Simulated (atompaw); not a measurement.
Pseudopotential generation for bismuth (Bi): PAW (atompaw), PBE, scalar-relativistic.

Input for atompaw 4.2.0.5:

```
Bi 83
GGA-PBE scalarrelativistic loggrid 2001 logderivrange -14 5 476
6 6 5 4 0 0
6 1 3
0 0 0
c
c
c
c
v
v
c
c
c
v
v
c
c
v
c
2
2.20 1.85 1.75 1.35
n
n
y
-0.2
n
custom rrkj vanderbiltortho sinc
3 0.5 troulliermartins
1.60
2.20
1.55
1.50
2.20
2.20
PWSCFOUT
UPFDX 0.0125d0 UPFXMIN -7.d0 UPFZMESH 83.d0
END
```

Command:

```bash
atompaw < Bi.input > Bi.log
```

Resulting log (summary file):

```
[... start of the log left out ...]
   Valence                  :    -1173.53986323950016

 PAW parameters:
       lmax =            2
         rc =    2.2092468559031198
        irc =         1480
   rc_shape =    1.8596931041773961
    rc_vloc =    1.7599657448351227
    rc_core =    1.3545724560413714
   Vloc: Norm-conserving Troullier-Martins with l= 3;e=   5.0000E-01
   Projector type: RRKJ pseudization + Vanderbilt ortho.
   Sinc^2 compensation charge shape zeroed at   1.8597E+00

 Number of basis functions     6
 No.   n  nodes  l      Energy         Cp coeff         Occ
  1    5    4    0   -0.1159737E+02  0.6441511E+00  0.2000000E+01
  2    6    5    0   -0.1064038E+01  0.3653243E+00  0.2000000E+01
  3    5    3    1   -0.7045456E+01 -0.6652555E+00  0.6000000E+01
  4    6    4    1   -0.3359622E+00 -0.5053250E+00  0.3000000E+01
  5    5    2    2   -0.1990510E+01 -0.6295288E+00  0.1000000E+02
  6  999    3    2   -0.2000000E+00  0.2804057E+00  0.0000000E+00

 Eigenvalues of overlap operator (in the basis of projectors):
    1       -1.64658572E+02
    2        1.60842641E-01
    3        1.77804676E-01
    4        1.43020195E+01
    5        4.42571440E+01
    6        8.66699141E+01

The overlap operator has at least one negative eigenvalue!
It might be not positive definite...
Program is stopping.
This probably means that your projectors are too similar
or that your PAW basis is incomplete.
Advice: try to change your input parameters (f.i. : reference energies).
```

The run stopped because the overlap operator built from these waves and projectors is not positive definite.

The run took about 11 s on one core of a shared server CPU.
